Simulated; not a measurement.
Values are calculated unless marked as measured or tabulated.
Effect of the nuclear size on the einsteinium ion Es3+, [Rn] 5f10. Level of theory: Dirac Kohn-Sham, LDA (Slater exchange, Perdew-Wang correlation), spin-unpolarised, spherical densities, finite nucleus; open shells fill j = l - 1/2 first; Fermi nuclear charge, rms radius 5.85 fm (a radial shooting solver on a logarithmic mesh with Libxc functionals). The rms radius is varied about that value; shifts are against it.

[
 {"rms radius (fm)": "5.0022", "total energy shift (eV)": "-195", "density at nucleus (e/bohr^3)": "1.239e+07", "1s1/2 shift (meV)": "-73700", "2s1/2 shift (meV)": "-13400", "5p1/2 shift (meV)": "-21.6", "6s1/2 shift (meV)": "-49.2", "6p1/2 shift (meV)": "-3.32", "5f7/2 shift (meV)": "3.87", "7s1/2 (empty) shift (meV)": "-8.61"},
 {"rms radius (fm)": "5.441", "total energy shift (eV)": "-95.4", "density at nucleus (e/bohr^3)": "1.171e+07", "1s1/2 shift (meV)": "-36100", "2s1/2 shift (meV)": "-6570", "5p1/2 shift (meV)": "-10.6", "6s1/2 shift (meV)": "-24.0", "6p1/2 shift (meV)": "-1.63", "5f7/2 shift (meV)": "1.90", "7s1/2 (empty) shift (meV)": "-4.21"},
 {"rms radius (fm)": "5.8505", "total energy shift (eV)": "0", "density at nucleus (e/bohr^3)": "1.115e+07", "1s1/2 shift (meV)": "0.000", "2s1/2 shift (meV)": "0.000", "5p1/2 shift (meV)": "0.000", "6s1/2 shift (meV)": "0.000", "6p1/2 shift (meV)": "0.000", "5f7/2 shift (meV)": "0.000", "7s1/2 (empty) shift (meV)": "0.000"},
 {"rms radius (fm)": "6.0319", "total energy shift (eV)": "43.0", "density at nucleus (e/bohr^3)": "1.092e+07", "1s1/2 shift (meV)": "16200", "2s1/2 shift (meV)": "2960", "5p1/2 shift (meV)": "4.78", "6s1/2 shift (meV)": "10.8", "6p1/2 shift (meV)": "0.736", "5f7/2 shift (meV)": "-0.854", "7s1/2 (empty) shift (meV)": "1.90"},
 {"rms radius (fm)": "6.5643", "total energy shift (eV)": "171", "density at nucleus (e/bohr^3)": "1.032e+07", "1s1/2 shift (meV)": "64800", "2s1/2 shift (meV)": "11800", "5p1/2 shift (meV)": "19.1", "6s1/2 shift (meV)": "43.2", "6p1/2 shift (meV)": "2.94", "5f7/2 shift (meV)": "-3.41", "7s1/2 (empty) shift (meV)": "7.57"}
]

Slopes of the eigenvalues against <r^2> in GHz/fm^2, as finite differences over the two radii next to the reference (eigenvalue slopes, not the field-shift constants of lines): 1s1/2 1870000, 2s1/2 340000, 5p1/2 548, 6s1/2 1240, 6p1/2 84.3, 5f7/2 -98.1, 7s1/2 (empty) 218.

Time and hardware: 5 timed runs behind this took 0.27 to 0.28 s of wall time each (median 0.27 s), on one thread (processor not recorded).
